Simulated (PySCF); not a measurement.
C4H16Ga2N2, singlet, geometry from GFN2-xTB (such geometries of metal compounds can be far from the true shape); PySCF with HF/STO-3G.

PySCF was given this input:
```python
from pyscf import gto, scf

mol = gto.M(
    atom='''
Ga    1.486028   -0.028705    0.002777
Ga   -1.486028    0.028705   -0.002524
N     0.027352    1.416683    0.007222
H     0.040769    2.036521   -0.802356
H     0.037680    2.026794    0.824221
C     2.296785   -0.045273    1.857295
H     2.907179   -0.936295    2.029147
H     1.508381   -0.030417    2.616204
H     2.941128    0.821343    2.030009
C     2.286083   -0.043247   -1.856313
H     2.895255   -0.934106   -2.033101
H     2.929206    0.823596   -2.032240
H     1.492823   -0.027556   -2.610200
N    -0.027376   -1.416689    0.005834
H    -0.037889   -2.035789   -0.804351
H    -0.040631   -2.027544    0.822234
C    -2.303427    0.043586    1.849091
H    -2.948384   -0.823187    2.018705
H    -2.914435    0.934451    2.019566
H    -1.517749    0.028037    2.610807
C    -2.279415    0.044941   -1.864455
H    -2.921901   -0.821740   -2.043475
H    -1.483458    0.029935   -2.615508
H    -2.887951    0.935962   -2.042614
''',
    basis='sto-3g',
    charge=0,
    spin=0,
    verbose=4,
)

mf = scf.RHF(mol)
mf.kernel()
```

It wrote (shortened):

```
PySCF version 2.14.0

[INPUT] verbose = 4
[INPUT] num. atoms = 24
[INPUT] num. electrons = 116
[INPUT] charge = 0
[INPUT] spin (= nelec alpha-beta = 2S) = 0
[INPUT] symmetry False subgroup None
[INPUT] Mole.unit = angstrom
[INPUT] Symbol           X                Y                Z      unit          X                Y                Z       unit  Magmom
[INPUT]  1 Ga     1.486028000000  -0.028705000000   0.002777000000 AA    2.808185933435  -0.054244588406   0.005247769448 Bohr   0.0
[INPUT]  2 Ga    -1.486028000000   0.028705000000  -0.002524000000 AA   -2.808185933435   0.054244588406  -0.004769668738 Bohr   0.0
[INPUT]  3 N      0.027352000000   1.416683000000   0.007222000000 AA    0.051687788959   2.677142875327   0.013647602072 Bohr   0.0
[INPUT]  4 H      0.040769000000   2.036521000000  -0.802356000000 AA    0.077042244372   3.848466936925  -1.516233094402 Bohr   0.0
[INPUT]  5 H      0.037680000000   2.026794000000   0.824221000000 AA    0.071204880374   3.830085570912   1.557551956115 Bohr   0.0
[INPUT]  6 C      2.296785000000  -0.045273000000   1.857295000000 AA    4.340294617009  -0.085553570837   3.509778882524 Bohr   0.0
[INPUT]  7 H      2.907179000000  -0.936295000000   2.029147000000 AA    5.493772105087  -1.769341121800   3.834532096483 Bohr   0.0
[INPUT]  8 H      1.508381000000  -0.030417000000   2.616204000000 AA    2.850426981498  -0.057479799531   4.943909045992 Bohr   0.0
[INPUT]  9 H      2.941128000000   0.821343000000   2.030009000000 AA    5.557926417290   1.552113324329   3.836161040402 Bohr   0.0
[INPUT] 10 C      2.286083000000  -0.043247000000  -1.856313000000 AA    4.320070768024  -0.081724985709  -3.507923171470 Bohr   0.0
[INPUT] 11 H      2.895255000000  -0.934106000000  -2.033101000000 AA    5.471239010778  -1.765204511313  -3.842004073579 Bohr   0.0
[INPUT] 12 H      2.929206000000   0.823596000000  -2.032240000000 AA    5.535397102433   1.556370877287  -3.840377019386 Bohr   0.0
[INPUT] 13 H      1.492823000000  -0.027556000000  -2.610200000000 AA    2.821026622452  -0.052073293089  -4.932563130340 Bohr   0.0
[INPUT] 14 N     -0.027376000000  -1.416689000000   0.005834000000 AA   -0.051733142386  -2.677154213684   0.011024662211 Bohr   0.0
[INPUT] 15 H     -0.037889000000  -2.035789000000  -0.804351000000 AA   -0.071599833134  -3.847083657402  -1.520003098020 Bohr   0.0
[INPUT] 16 H     -0.040631000000  -2.027544000000   0.822234000000 AA   -0.076781462167  -3.831502865505   1.553797070306 Bohr   0.0
[INPUT] 17 C     -2.303427000000   0.043586000000   1.849091000000 AA   -4.352846177929   0.082365602865   3.494275569398 Bohr   0.0
[INPUT] 18 H     -2.948384000000  -0.823187000000   2.018705000000 AA   -5.571638270050  -1.555597979302   3.814799576290 Bohr   0.0
[INPUT] 19 H     -2.914435000000   0.934451000000   2.019566000000 AA   -5.507483957847   1.765856466826   3.816426630483 Bohr   0.0
[INPUT] 20 H     -1.517749000000   0.028037000000   2.610807000000 AA   -2.868129935832   0.052982251354   4.933710194097 Bohr   0.0
[INPUT] 21 C     -2.279415000000   0.044941000000  -1.864455000000 AA   -4.307470074225   0.084926181764  -3.523309321576 Bohr   0.0
[INPUT] 22 H     -2.921901000000  -0.821740000000  -2.043475000000 AA   -5.521592653093  -1.552863545600  -3.861608092396 Bohr   0.0
[INPUT] 23 H     -1.483458000000   0.029935000000  -2.615508000000 AA   -2.803329337295   0.056568951539  -4.942593796609 Bohr   0.0
[INPUT] 24 H     -2.887951000000   0.935962000000  -2.042614000000 AA   -5.457436451164   1.768711843000  -3.859981038202 Bohr   0.0

nuclear repulsion = 1070.62785641592
number of shells = 50
number of NR pGTOs = 246
number of NR cGTOs = 82
basis = sto-3g
ecp = {}

******** <class 'pyscf.scf.hf.RHF'> ********
method = RHF
initial guess = minao
damping factor = 0
level_shift factor = 0
DIIS = <class 'pyscf.scf.diis.CDIIS'>
diis_start_cycle = 1
diis_space = 8
diis_damp = 0
SCF conv_tol = 1e-09
SCF conv_tol_grad = None
SCF max_cycles = 50
direct_scf = True
direct_scf_tol = 1e-13
Set gradient conv threshold to 3.16228e-05
Initial guess from minao.
init E= -4063.65730075251
  HOMO = -0.611915168754138  LUMO = -0.224338973930146  gap/eV = 10.54649
cycle= 1 E= -4067.99002038502  delta_E= -4.33  |g|= 0.894  |ddm|= 5.46
  HOMO = 0.126776640899897  LUMO = 0.474088756091297  gap/eV = 9.45084
cycle= 2 E= -4068.3613891106  delta_E= -0.371  |g|= 0.194  |ddm|= 1.96
  HOMO = -0.171493573941027  LUMO = 0.351343455754771  gap/eV = 14.22712
cycle= 3 E= -4068.37405837199  delta_E= -0.0127  |g|= 0.0568  |ddm|= 0.325
  HOMO = -0.201606209089359  LUMO = 0.348274923295362  gap/eV = 14.96303
cycle= 4 E= -4068.37552781723  delta_E= -0.00147  |g|= 0.0172  |ddm|= 0.109
  HOMO = -0.205226247206891  LUMO = 0.347507488462111  gap/eV = 15.04065
cycle= 5 E= -4068.37578460559  delta_E= -0.000257  |g|= 0.00589  |ddm|= 0.0548
  HOMO = -0.207157847323916  LUMO = 0.347945996220607  gap/eV = 15.10514
cycle= 6 E= -4068.37584566279  delta_E= -6.11e-05  |g|= 0.00199  |ddm|= 0.0354
  HOMO = -0.207669743785622  LUMO = 0.348028234681916  gap/eV = 15.12131
cycle= 7 E= -4068.37585388417  delta_E= -8.22e-06  |g|= 0.000806  |ddm|= 0.014
  HOMO = -0.207899575718914  LUMO = 0.348080582903272  gap/eV = 15.12899
cycle= 8 E= -4068.37585511839  delta_E= -1.23e-06  |g|= 0.000396  |ddm|= 0.00473
  HOMO = -0.207915363367765  LUMO = 0.3481414166367  gap/eV = 15.13108
cycle= 9 E= -4068.37585545299  delta_E= -3.35e-07  |g|= 9.03e-05  |ddm|= 0.00329
  HOMO = -0.207940760403548  LUMO = 0.348155149727632  gap/eV = 15.13214
cycle= 10 E= -4068.37585546645  delta_E= -1.35e-08  |g|= 2.77e-05  |ddm|= 0.000587
  HOMO = -0.20796147881342  LUMO = 0.348150773181538  gap/eV = 15.13259
cycle= 11 E= -4068.37585546742  delta_E= -9.72e-10  |g|= 8.51e-06  |ddm|= 0.000138
  HOMO = -0.207958751271122  LUMO = 0.348151970383103  gap/eV = 15.13254
Extra cycle  E= -4068.37585546749  delta_E= -6.73e-11  |g|= 4.73e-06  |ddm|= 2.91e-05
converged SCF energy = -4068.37585546749
```
